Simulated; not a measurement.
Fe23+, configuration [He] 2s1 (the NIST ground configuration). All-electron calculation, scalar-relativistic Kohn-Sham, r2SCAN, spin-polarised, spherical densities, finite nucleus; open shells are filled with parallel spins first; meta-GGA in the generalised Kohn-Sham scheme; Fermi nuclear charge, rms radius 3.7377 fm. Program: a radial shooting solver on a logarithmic mesh with Libxc functionals.

Unscreened Slater integrals over Kohn-Sham orbitals (cm^-1). They are taken over the spin-up orbitals.

integral,value
"F0(2s,2s)",826670
"F0(2s,1s)",1155400
"G0(2s,1s)",116890
"F0(1s,1s)",3560800

Timing: the run behind this took 0.06 s of wall time on one thread (processor not recorded).
